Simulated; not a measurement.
Consider the ligand exchange at the Sn–S bond: `C[S][SnH3]` + `N=C=O` → `O=C=[N][SnH3]` + CH₃SH.

Calculated with an electronic-structure code (gas phase, PBE0-D4/def2-TZVP geometries, no zero-point term in ΔE). CBS: MP2 limit from def2 TZ/QZ plus the TZ coupled-cluster correction, frozen cores. This one scheme is used for every species. DFT in def2-TZVPP. B3LYP here is the variant with VWN-RPA as its local correlation; programs differ in this. HSE06 is defined as in plane-wave codes. Elements past krypton have def2 core potentials. For Sn outer-core shells are correlated without core-valence functions, which leaves a few kJ/mol of doubt a bond. Each species was taken in one conformer, which may not be the lowest.

```json
{"level": "LDA (SPW92)", "ΔE (kJ/mol)": "22.1", "difference from CCSD(T)/CBS": "13.5"}
{"level": "B3LYP-D4", "ΔE (kJ/mol)": "10.7", "difference from CCSD(T)/CBS": "2.1"}
{"level": "r2SCAN0-D4", "ΔE (kJ/mol)": "11.3", "difference from CCSD(T)/CBS": "2.7"}
{"level": "HSE06-D4", "ΔE (kJ/mol)": "15.5", "difference from CCSD(T)/CBS": "6.9"}
{"level": "B2PLYP", "ΔE (kJ/mol)": "4.6", "difference from CCSD(T)/CBS": "-4.0"}
{"level": "revPBE", "ΔE (kJ/mol)": "16.0", "difference from CCSD(T)/CBS": "7.4"}
{"level": "r2SCAN", "ΔE (kJ/mol)": "13.5", "difference from CCSD(T)/CBS": "4.9"}
{"level": "B3LYP", "ΔE (kJ/mol)": "6.7", "difference from CCSD(T)/CBS": "-1.9"}
{"level": "r2SCAN0", "ΔE (kJ/mol)": "10.6", "difference from CCSD(T)/CBS": "2.0"}
{"level": "LC-ωPBE", "ΔE (kJ/mol)": "3.7", "difference from CCSD(T)/CBS": "-4.9"}
{"level": "RPA@PBE/def2-TZVPP", "ΔE (kJ/mol)": "-0.6", "difference from CCSD(T)/CBS": "-9.2"}
{"level": "HF/def2-SVP", "ΔE (kJ/mol)": "-8.0", "difference from CCSD(T)/CBS": "-16.6"}
{"level": "CCSD/def2-SVP", "ΔE (kJ/mol)": "-0.4", "difference from CCSD(T)/CBS": "-9.0"}
{"level": "SCS-MP2/def2-TZVPP", "ΔE (kJ/mol)": "-1.0", "difference from CCSD(T)/CBS": "-9.6"}
{"level": "CCSD(T)/def2-TZVPP", "ΔE (kJ/mol)": "2.5", "difference from CCSD(T)/CBS": "-6.1"}
{"level": "SCS-MP2/def2-QZVPP", "ΔE (kJ/mol)": "2.2", "difference from CCSD(T)/CBS": "-6.4"}
{"level": "CCSD(T)/CBS", "ΔE (kJ/mol)": "8.6", "difference from CCSD(T)/CBS": "0"}
```

Largest T1 diagnostic among the species: 0.018.

Leaving LDA and LC-ωPBE aside and taking each functional with its dispersion term where it has one, the values, not all of them listed here, spread over 16.4 kJ/mol, from CAM-B3LYP-D4 to PBE-D4. LDA lies +4.2 kJ/mol from PBE without D4. From PBE to PBE0 (25 % exact exchange), in def2-TZVPP and without D4, ΔE moves by −4.8 kJ/mol. The D4 term adds +4.0 kJ/mol with B3LYP and +2.1 kJ/mol with PBE0; it sums over pairs of atoms, weighted by their polarisabilities, and B3LYP, whose exchange is more repulsive, gets the larger term.

CCSD(T)/CBS has its own doubt, a few kJ/mol and more with outer-core shells, so smaller differences from it don't rank the levels.

Wall times of runs on species here (4 to 9 atoms): LC-wPBE/def2-TZVPP single point (2 runs), 0.4 to 1.3 s each on 4 threads; PBE0-D4/def2-TZVPP single point (4 runs), 0.35 to 4.6 s each on 2 to 4 threads; CAM-B3LYP-D4/def2-TZVPP single point (4 runs), 0.45 to 5.5 s each on 2 to 4 threads; PBE0-D4/def2-TZVP relaxation (4 runs), 2.7 to 34 s each on 2 to 4 threads; CCSD(T)/def2-QZVPP single point (2 runs), 14 to 28 s each on 2 to 4 threads; PBE0-D4/def2-TZVP vibrational analysis (4 runs), 7.5 s to 2.9 min each on 2 to 4 threads. They ran on Arm Neoverse V2 or Intel Xeon 6975P-C (where recorded). Some hosts were shared, and the program was a development build.
